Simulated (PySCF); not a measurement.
Metal–ligand bonds in Cd(OH)1–Y. Isolated molecules, 0 K electronic values unless said otherwise. One relaxed conformer stands for each flexible species; it need not be the lowest. Multiplicities are imposed; where one is given, others were not computed. Strings in code marks are SMILES.

The LUMO from two functionals at the same geometries (TPSS-D3(BJ)/def2-SVP), both in PySCF: PBE-D3(BJ)/def2-TZVP and B3LYP-D3(BJ)/def2-TZVP. B3LYP has the VWN-RPA correlation part, as in Gaussian. 

```json
[
 {"species": "Y = Cl ([Cd(OH)(Cl)])", "PBE-D3(BJ)/def2-TZVP (eV)": "-2.86", "B3LYP-D3(BJ)/def2-TZVP (eV)": "-2.31"},
 {"species": "Y = F ([Cd(OH)(F)])", "PBE-D3(BJ)/def2-TZVP (eV)": "-2.89", "B3LYP-D3(BJ)/def2-TZVP (eV)": "-2.34"},
 {"species": "Y = Br", "PBE-D3(BJ)/def2-TZVP (eV)": "-2.87", "B3LYP-D3(BJ)/def2-TZVP (eV)": "-2.34"},
 {"species": "Y = OH ([Cd(OH)2])", "PBE-D3(BJ)/def2-TZVP (eV)": "-2.43", "B3LYP-D3(BJ)/def2-TZVP (eV)": "-1.91"},
 {"species": "Y = NH2", "PBE-D3(BJ)/def2-TZVP (eV)": "-1.92", "B3LYP-D3(BJ)/def2-TZVP (eV)": "-1.41"},
 {"species": "Y = CH3 ([Cd(OH)(CH3)])", "PBE-D3(BJ)/def2-TZVP (eV)": "-1.43", "B3LYP-D3(BJ)/def2-TZVP (eV)": "-0.95"},
 {"species": "Y = OCH3 ([Cd(OH)(OCH3)])", "PBE-D3(BJ)/def2-TZVP (eV)": "-2.44", "B3LYP-D3(BJ)/def2-TZVP (eV)": "-1.90"},
 {"species": "Y = N(CH3)2", "PBE-D3(BJ)/def2-TZVP (eV)": "-1.94", "B3LYP-D3(BJ)/def2-TZVP (eV)": "-1.39"},
 {"species": "Y = SH", "PBE-D3(BJ)/def2-TZVP (eV)": "-2.39", "B3LYP-D3(BJ)/def2-TZVP (eV)": "-1.86"}
]
```

Over these rows, drawn at random from the members with no instability flagged (it was tested for open shells, ions and some series alone), PBE minus B3LYP-D3(BJ): mean -0.53 eV, from -0.55 eV to -0.47 eV.
